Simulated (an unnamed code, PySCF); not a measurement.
Pulling on the Se3–H4 bond in CdFHSe (SMILES [F][Cd][SeH]) (multiplicity 1 held, fragments rigid). Energies count from the point at 1.473 Å.
Geometry at that point (charge 0, multiplicity 1):
```xyz
4

Cd     0.418    -0.540     0.290
F      1.523    -1.957     1.065
Se    -0.971     1.219    -0.706
H     -0.768     2.087     0.468
```

R- and RO- levels are restricted; in cc, def2 and unpolarised 6-31G sets they are followed outwards from rest. U- levels take the lowest unrestricted solution at each point, which mixes spins at long bonds. Active spaces are followed from a long bond inwards. Of the coupled-cluster curves, these end over 12 kcal/mol above U-CCSD(T), on another limit or by the restricted method's failure: R-CCSD/def2-TZVPP. Curves can end on different states.

Frozen-core correlation. Filled d and f shells under p-block atoms count as core. Rows in LANL2DZ carry no dispersion term and start afresh at each structure. LANL2DZ brings its own core potentials from Na on.

The values were computed with the unnamed code (Gaussian orbitals); PySCF for LANL2DZ rows.  In def2 rows elements past Kr take small-core potentials, without spin–orbit coupling.

Energies in kJ/mol.

```tsv
R (Å)	R-B3LYP/LANL2DZ	U-B3LYP/def2-TZVPP	U-MP2/def2-TZVPP	R-SCS-MP2/def2-TZVPP	R-CCSD/def2-TZVPP	FIC-MRCISD+Q on CASSCF(4,3)/def2-TZVPP
1.179	166	147	146	146	148	148
1.326	37	28	26	26	27	27
1.473	0	0	0	0	0	0
1.621	10	18	21	20	19	19
1.768	42	57	64	63	59	58
1.989	106	129	170	140	132	128
2.210	174	201	258	216	202	194
2.578	276	288	315	321	292	273
2.947	354	324	333	392	347	315
3.389	421	339	340	436	379	335
3.978	474	345	343	438	395	343
4.715	507	347	343	377	401	344
```

Doubts at one or more of the structures used: a restricted determinant that unrestricted orbitals would lower (R-B3LYP/LANL2DZ, R-SCS-MP2/def2-TZVPP, R-CCSD/def2-TZVPP); a spin-contaminated determinant (U-B3LYP/def2-TZVPP, U-MP2/def2-TZVPP); other coupled-cluster roots lie near (R-CCSD/def2-TZVPP); active orbitals that take no part (FIC-MRCISD+Q on CASSCF(4,3)/def2-TZVPP).

The unnamed code is a program for electronic structure.
